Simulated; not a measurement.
All-electron atom: the moscovium ion Mc18+ in [Hg] 5f(5/2: 5, 7/2: 8) 6p(1/2: 2, 3/2: 2) (not the ground configuration). Method: Dirac Kohn-Sham, BLYP, spin-unpolarised, spherical densities, finite nucleus; Fermi nuclear charge, rms radius 6.1 fm (estimated from 0.836 A^(1/3) + 0.57 fm); computed with a radial shooting solver on a logarithmic mesh with Libxc functionals.

Radial electron density D(r) = 4 pi r^2 rho(r):

r (bohr)  D(r) (e/bohr)
0.002048          156.6
0.002731          184.6
0.003613          206.0
0.004781          216.7
0.006326          213.1
0.00837           197.5
0.01116           180.7
0.01477           180.7
0.01954           203.7
0.02586           230.5
0.03421           227.9
0.04527           200.5
0.06038           203.8
0.07989           237.4
0.1057            216.9
0.1399            170.0
0.1851            184.9
0.2448            164.7
0.3266            92.37
0.4321            78.39
0.5717            70.15
0.7564            40.47
1.001             15.57
1.324             3.170
1.766            0.2179
2.337          0.003935

D(r) has 5 maxima, at r = 0.00514, 0.0292, 0.0859, 0.202, 0.464 bohr, and minima at 0.0129, 0.0515, 0.148, 0.402 bohr, inside which lie 2.30, 10.45, 30.39, 64.18 electrons.

The run behind this needed 0.14 s on one thread (processor not recorded).
